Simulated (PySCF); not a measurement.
A species of formula C6H11ClOSi has this rotational fingerprint, computed with PBE0/pcSseg-1 in PySCF (dipole) on a GFN2-xTB geometry, gas phase:

* Rotational constants: A = 1550, B = 978.6, C = 704.6 MHz
* Dipole components: |μa| = 1.75 D, |μb| = 2.03 D, |μc| = 0.82 D
* Inertial defect: -125.33 u·Å²
* κ: -0.35

Task: Which candidate fits, each taken in the one conformer that was computed?
A. `[CH3:1][CH2:2][CH2:3][O:4][C:5]1=[C:6]([SiH2:7][Cl:8])[CH2:9]1` with C1–C2–C3–O4 180°, C2–C3–O4–C5 -75°, C3–O4–C5–C6 -3°, C5–C6–Si7–Cl8 -122°
B. `[CH3:1][CH2:2][C:3](=[O:4])/[C:5]([Cl:6])=[CH:7]/[SiH2:8][CH3:9]` with C1–C2–C3–O4 1°, C2–C3–C5–Cl6 -4°, C5–C7–Si8–C9 179°
C. `[CH2:1]=[C:2]([CH3:3])[CH2:4][C:5](=[O:6])[SiH2:7][CH2:8][Cl:9]` with C1–C2–C4–C5 98°, C2–C4–C5–O6 85°, C4–C5–Si7–C8 163°, C5–Si7–C8–Cl9 176°
D. `[CH3:1][C:2]([CH3:3])=[C:4]([CH:5]=[O:6])[CH2:7][SiH2:8][Cl:9]` with C2–C4–C5–O6 -179°, C2–C4–C7–Si8 176°, C4–C7–Si8–Cl9 -177°
E. `[CH3:1][C:2]#[C:3][Si@@H:4]([Cl:5])[C@H:6]([CH3:7])[O:8][CH3:9]` with C3–Si4–C6–C7 -64°, Si4–C6–O8–C9 -167°
F. `[OH:1][CH2:2][C@@H:3]1[CH:4]=[CH:5][C@@H:6]([Cl:7])[C@@H:8]1[SiH3:9]` with H–O1–C2–C3 -57°, O1–C2–C3–C4 63°, C2–C3–C4–C5 -105°, C4–C5–C6–Cl7 -131°, C5–C6–C8–Si9 150°, C2–C3–C8–C6 96°

Result: F. It is OC[C@@H]1C=C[C@@H](Cl)[C@@H]1[SiH3], an asymmetric top, point group C1. The candidates at the same level (rigid rotor, commonest isotopes):

```csv
SMILES,A (MHz),B (MHz),C (MHz),μa (D),μb (D),μc (D),Δ (u·Å²),point group,rotor
CC#C[Si@@H](Cl)[C@H](C)OC,1560,624.2,508.2,1.32,3.15,0.33,-139.14,C1,asymmetric top
C=C(C)CC(=O)[SiH2]CCl,2417,477.2,450.2,2.35,0.87,0.62,-145.46,C1,near-prolate asymmetric top
OC[C@@H]1C=C[C@@H](Cl)[C@@H]1[SiH3],1550,978.6,704.6,1.75,2.03,0.82,-125.33,C1,asymmetric top
CCCOC1=C([SiH2]Cl)C1,1687,565.5,462.6,2.88,1.13,0.37,-100.89,C1,asymmetric top
CC(C)=C(C=O)C[SiH2]Cl,2169,598.9,476.5,7.34,0.95,0.03,-16.21,near Cs,asymmetric top
CCC(=O)/C(Cl)=C/[SiH2]C,2283,561.8,457.4,0.67,0.88,0.16,-16.00,near Cs,asymmetric top
```

`CC#C[Si@@H](Cl)[C@H](C)OC` has B 36 % too low; `CCC(=O)/C(Cl)=C/[SiH2]C` has A 47 % too high; `CC(C)=C(C=O)C[SiH2]Cl` has A 40 % too high; `CCCOC1=C([SiH2]Cl)C1` has B 42 % too low; `C=C(C)CC(=O)[SiH2]CCl` has A 56 % too high. No structure here is proved a minimum.

Timing: 6 timed runs behind this (PBE0/pcSseg-1 NMR shielding; inputs of 20 atoms) took 46 s to 1.7 min of wall time each (median 81 s), on one thread of various Arm Neoverse and Intel Xeon processors. The hosts were shared with other jobs.
